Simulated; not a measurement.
The gradient vanishes at this geometry of CH5Si2 (charge -1).

```xyz
8

Si    -1.1453    -0.2080     0.0008
Si     1.0938    -0.3593     0.1713
C      0.0952     1.0488    -0.3193
H     -1.9894    -0.8513    -1.0727
H     -2.1121    -0.1616     1.1593
H      1.8724    -0.4309     1.4627
H      1.9963    -1.1207    -0.7692
H      0.1890     2.0828    -0.6331
```
Charge -1, spin multiplicity 1.

Q: Is this stationary point a minimum or a saddle point for frozen-core MP2/def2-TZVPD, restricted? Give the evidence from the Hessian.

A: Minimum. Vibrational wavenumbers (cm⁻¹): 298, 437, 463, 579, 581, 603, 647, 709, 740, 868, 903, 1034, 1051, 2043, 2054, 2095, 2110, 3185. Another start of this set ends 15.0 kcal/mol lower at this level (C1[SiH-][SiH2]1; C1).
